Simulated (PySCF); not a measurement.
**Atomic charges against the basis set**

Species: C₅H₉NO₂.
Geometry (PBE0-D3(BJ)/def2-SVP, Å), atoms numbered from 1 in this order:
```xyz
17
C5H9NO2 angstrom
O      1.585    1.191   -1.342
N      1.956    0.606   -0.350
O      3.100    0.310   -0.099
C      0.912    0.137    0.634
C      0.295   -1.161    0.082
C     -0.973   -0.702   -0.630
C     -1.506    0.377    0.309
C     -0.249    1.135    0.760
H      1.482   -0.024    1.555
H      0.038   -1.801    0.941
H      1.002   -1.727   -0.542
H     -0.712   -0.260   -1.605
H     -1.684   -1.522   -0.809
H     -2.249    1.037   -0.162
H     -1.997   -0.097    1.176
H     -0.327    1.529    1.782
H     -0.054    1.982    0.088
```

PBE0 throughout (PySCF), one geometry, spherical d and f functions. One conformer (not necessarily the lowest) at the PBE0-D3(BJ)/def2-SVP geometry, without solvent, vibrations or thermal averaging. Atoms taken as equivalent share a column and are averaged. The first 7 of 11 kinds of atom are listed.

Mulliken charges (e):

| basis | functions | O1 | N2 | O3 | C4 | C5/C8 | C6/C7 | H9 |
| --- | --- | --- | --- | --- | --- | --- | --- | --- |
| pcSseg-0 | 90 | -0.306 | +0.205 | -0.307 | -0.136 | -0.447 | -0.494 | +0.283 |
| cc-pVDZ | 157 | -0.253 | +0.232 | -0.249 | -0.021 | -0.002 | -0.067 | +0.036 |
| def2-SVP | 157 | -0.248 | +0.210 | -0.248 | -0.091 | +0.018 | -0.076 | +0.054 |
| aug-cc-pVDZ | 265 | -0.732 | +0.890 | -0.762 | +0.527 | +0.683 | +0.606 | -0.484 |
| def2-TZVP | 302 | -0.316 | +0.409 | -0.303 | -0.004 | -0.248 | -0.198 | +0.138 |

IAO charges (e):

```
      basis  functions      O1      N2      O3      C4   C5/C8   C6/C7      H9
   pcSseg-0         90  -0.357  +0.487  -0.341  -0.079  -0.284  -0.274  +0.175
    cc-pVDZ        157  -0.388  +0.563  -0.376  -0.064  -0.269  -0.257  +0.164
   def2-SVP        157  -0.389  +0.564  -0.377  -0.061  -0.263  -0.251  +0.162
aug-cc-pVDZ        265  -0.398  +0.577  -0.393  -0.063  -0.273  -0.263  +0.169
  def2-TZVP        302  -0.398  +0.579  -0.392  -0.064  -0.274  -0.264  +0.169
```

Hirshfeld charges (e):

```json
{"basis": "pcSseg-0", "functions": "90", "O1": "-0.193", "N2": "+0.267", "O3": "-0.204", "C4": "+0.027", "C5/C8": "-0.060", "C6/C7": "-0.055", "H9": "+0.043"}
{"basis": "cc-pVDZ", "functions": "157", "O1": "-0.182", "N2": "+0.254", "O3": "-0.195", "C4": "+0.020", "C5/C8": "-0.067", "C6/C7": "-0.063", "H9": "+0.045"}
{"basis": "def2-SVP", "functions": "157", "O1": "-0.188", "N2": "+0.264", "O3": "-0.202", "C4": "+0.021", "C5/C8": "-0.068", "C6/C7": "-0.065", "H9": "+0.047"}
{"basis": "aug-cc-pVDZ", "functions": "265", "O1": "-0.173", "N2": "+0.228", "O3": "-0.192", "C4": "+0.011", "C5/C8": "-0.077", "C6/C7": "-0.076", "H9": "+0.055"}
{"basis": "def2-TZVP", "functions": "302", "O1": "-0.177", "N2": "+0.232", "O3": "-0.195", "C4": "+0.014", "C5/C8": "-0.073", "C6/C7": "-0.072", "H9": "+0.053"}
```

ESP-fitted charges (e):

| basis | functions | O1 | N2 | O3 | C4 | C5/C8 | C6/C7 | H9 |
| --- | --- | --- | --- | --- | --- | --- | --- | --- |
| pcSseg-0 | 90 | -0.444 | +0.828 | -0.489 | -0.071 | -0.164 | -0.098 | +0.091 |
| cc-pVDZ | 157 | -0.368 | +0.612 | -0.398 | +0.048 | -0.123 | -0.066 | +0.044 |
| def2-SVP | 157 | -0.385 | +0.648 | -0.417 | +0.046 | -0.122 | -0.061 | +0.045 |
| aug-cc-pVDZ | 265 | -0.360 | +0.543 | -0.397 | +0.153 | -0.158 | -0.071 | +0.026 |
| def2-TZVP | 302 | -0.366 | +0.572 | -0.403 | +0.117 | -0.152 | -0.070 | +0.035 |

Some averages cover members that differ in this geometry, most widely: C5/C8, ESP-fitted in aug-cc-pVDZ -0.247 to -0.069; C5/C8, ESP-fitted in def2-TZVP -0.241 to -0.064; C5/C8, ESP-fitted in cc-pVDZ -0.193 to -0.052; C5/C8, ESP-fitted in def2-SVP -0.191 to -0.052 e.

Q: Which scheme is steadiest as the basis changes?

A: Largest range over the bases for any column: Hirshfeld 0.04 e, IAO 0.09 e, ESP-fitted 0.29 e, Mulliken 1.13 e. Hirshfeld charges move least and Mulliken charges most, counted in e.

Q: How much do the charges still move between the two largest bases, aug-cc-pVDZ and def2-TZVP?

A: At most, over all atoms: Mulliken 0.973 e, IAO 0.002 e, Hirshfeld 0.004 e, ESP-fitted 0.037 e.

Q: What do the same runs give for the total energy, the frontier levels and the dipole moment?

A: 
| basis | energy (Eh) | HOMO (eV) | LUMO (eV) | μ (D) |
| --- | --- | --- | --- | --- |
| pcSseg-0 | -399.6462 | -8.45 | -1.80 | 4.01 |
| cc-pVDZ | -400.6449 | -8.12 | -1.28 | 3.60 |
| def2-SVP | -400.3228 | -8.27 | -1.44 | 3.70 |
| aug-cc-pVDZ | -400.6748 | -8.43 | -1.67 | 3.89 |
| def2-TZVP | -400.7691 | -8.41 | -1.58 | 3.83 |

The dipole is fixed by the density alone, so its range of 0.41 D shows that the density itself changes with the basis, not only its division among atoms.

Wall time of the runs with 17 atoms in the input: PBE0/pcSseg-0 NMR shielding, 10 s; PBE0/def2-SVP NMR shielding, 21 s; PBE0/cc-pVDZ NMR shielding, 22 s; PBE0/aug-cc-pVDZ NMR shielding, 52 s; PBE0/def2-TZVP NMR shielding, 63 s. They ran on one thread of Intel Xeon Platinum 8488C. Each time covers all that its run computed. The hosts were shared with other jobs, which can slow a run.
